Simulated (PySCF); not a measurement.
A GIAO shielding run with PySCF (density fitting, non-relativistic, gas phase) on `C#C[Si@@H](CC)S[SiH2]N`, C₄H₁₁NSSi₂:

```
$ OMP_NUM_THREADS=1 python probes_run.py task.json out

{"job": {"kind": "nmr", "xc": "PBE0", "basis": "pcSseg-1"}, "charge": 0, "multiplicity": 1}
C     -0.843345    -2.585115    -1.028611
C     -0.629557    -1.439352    -0.731901
Si    -0.280904     0.292230    -0.174635
C     -1.853064     1.043475     0.573637
C     -2.997365     1.075828    -0.429918
S      1.198532     0.232652     1.393569
Si     2.862432    -0.713071     0.424980
N      3.317520     0.330842    -0.862164
H     -1.035920    -3.583508    -1.301003
H      0.235380     1.063983    -1.307713
H     -2.156961     0.468749     1.449926
H     -1.649189     2.055667     0.926210
H     -3.887908     1.524528     0.007140
H     -2.722398     1.654715    -1.308885
H     -3.246042     0.068340    -0.755897
H      2.453172    -1.963905    -0.193528
H      3.801622    -0.891017     1.527639
H      4.060355     0.051067    -1.481092
H      3.363838     1.323141    -0.689724
```

Hardware: 1 thread of an Arm Neoverse N1, shared host. The job also computes population analyses, field gradients.

Problem. How large is the calculation?

Solution. 86 electrons, 212 basis functions and 1165 auxiliary functions.

Problem. How long does it take, and how much memory does it need?

Solution. 60 s of wall time, with 14 SCF cycles and 5 response iterations; peak memory 1 GiB. Times on a shared host scatter by some tens of per cent.
